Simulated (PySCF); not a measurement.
**Finite-field polarisability of S²⁺ (sulfur, charge +2)**

[Ne] 3s2 3p2, high-spin 3P determinant. Computed with PySCF 2.14 in aug-cc-pVTZ-DK, with the spin-free X2C one-electron Hamiltonian (Gaussian nucleus). Frozen: [Ne]. Energy changes in a uniform field (μhartree):

```csv
axis,F (au),HF,MP2,CCSD,CCSD(T)
x,0.0051,-99.473,-95.543,-95.155,-95.087
x,0.0102,-397.908,-382.199,-380.646,-380.371
y,0.0052,-98.693,-95.714,-94.750,-94.659
y,0.0104,-394.823,-382.911,-379.056,-378.692
```

By symmetry the remaining axis equals y.

(1) Derive α along x at CCSD(T) from the two fields.

(2) And the mean polarisability at each level?

## Answers

(1) With ΔE = −αF²/2 − γF⁴/24, α = −(16 ΔE(F) − ΔE(2F))/(6F²) = 7.311 bohr³.

(2) The components xx, yy, zz at CCSD(T) are 7.311, 7.001, 7.001, the third axis being equal by symmetry to one of the two computed. Means: HF 7.416, MP2 7.168, CCSD 7.111, CCSD(T) 7.105 bohr³.
